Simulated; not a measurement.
Two members of one family (Series HgX2), computed with an electronic-structure code in the gas phase; def2 core potentials for Hg, no spin–orbit coupling. The two geometries come from different levels. Binding counts from free atoms in the multiplicity of their measured ground term, without zero-point energy. A dash marks a value that wasn't run or was left out as unsound. The structures are stationary points that may keep the symmetry of their start. Remarks come from the PBE and PBE0 runs and from stability tests at other levels; not every state was tested. HOMO above LUMO (over both spins in singlets and doublets, within one spin in higher multiplets; at PBE or PBE0), or a gap under 0.15 eV within one spin, warns that the state may not be the lowest or that an electron is smeared out.

First: Hg(OH)2 (singlet, charge 0, r2SCAN-D4/def2-TZVP geometry).

| atom | x (Å) | y (Å) | z (Å) |
| --- | --- | --- | --- |
| Hg1 | 0.088 | 0.173 | -0.046 |
| O2 | -1.050 | 0.433 | -1.629 |
| H3 | -1.949 | 0.170 | -1.397 |
| O4 | 1.303 | 0.068 | 1.496 |
| H5 | 1.608 | -0.844 | 1.576 |

| level | HOMO (eV) | LUMO (eV) | gap (eV) | vertical IE (eV) | vertical triplet (eV) | binding per atom (eV) |
| --- | --- | --- | --- | --- | --- | --- |
| PBE-D4/def2-SVP | -6.25 | -1.94 | 4.31 | – | – | 2.66 |
| r2SCAN-D4/def2-TZVP | -6.96 | -1.94 | 5.03 | 10.25 | 4.49 | 2.64 |
| PBE0-D4/def2-TZVP | -8.30 | -1.23 | 7.07 | 10.58 | 4.81 | 2.56 |
| BHLYP-D4/def2-TZVP | -9.94 | -0.42 | 9.52 | – | – | 2.36 |
| LC-ωPBE/def2-TZVP | -11.12 | 0.95 | 12.06 | – | – | 2.65 |

Metal–donor distances: 2 × O 1.97 Å. Remarks: gap within one spin near zero at PBE or PBE0 (+1 doublet), gap within one spin near zero at PBE or PBE0 (triplet).

Second: Hg(CN)2 (singlet, charge 0, B3LYP-D4/def2-SVP geometry).

| atom | x (Å) | y (Å) | z (Å) |
| --- | --- | --- | --- |
| Hg1 | 0.002 | 0.001 | -0.001 |
| C2 | 1.178 | -1.408 | 0.866 |
| N3 | 1.847 | -2.215 | 1.365 |
| C4 | -1.176 | 1.410 | -0.867 |
| N5 | -1.851 | 2.213 | -1.363 |

Task: Estimate the same table for the second.

Result: 
```
              level  HOMO (eV)  LUMO (eV)  gap (eV)  vertical IE (eV)  vertical triplet (eV)  binding per atom (eV)
    PBE-D4/def2-SVP      -8.45      -2.76      5.68                 –                      –                   4.59
r2SCAN-D4/def2-TZVP      -9.06      -2.92      6.14             11.87                   5.59                   4.27
  PBE0-D4/def2-TZVP     -10.11      -2.36      7.75             12.17                   5.73                   4.34
 BHLYP-D4/def2-TZVP     -11.25      -1.67      9.58                 –                      –                   3.97
  LC-ωPBE/def2-TZVP     -12.98      -0.42     12.56                 –                      –                   4.39
```

Metal–donor distances: 2 × C 2.03 Å.

Wall times with 5 atoms in the input: PBE-D4/def2-SVP single point (2 runs), 0.4 to 0.65 s each; LC-wPBE/def2-TZVP single point (2 runs), 0.7 to 1.4 s each; BHLYP-D4/def2-TZVP single point (2 runs), 0.75 to 1.6 s each; r2SCAN-D4/def2-TZVP single point (6 runs), 1.4 to 33 s each; PBE0-D4/def2-TZVP single point (6 runs), 0.85 to 53 s each; B3LYP-D4/def2-SVP relaxation, 6.5 s; r2SCAN-D4/def2-TZVP relaxation, 13 s. They ran on 4 threads of Arm Neoverse V2 or Intel Xeon Platinum 8259CL. Launch command: `dft run in.yaml --threads 4 --pin off --events-out ev --progress --plain --max-ram 3916MiB`. Each time covers all that its run computed. The hosts were shared, so the times are rough. The program was a development build.
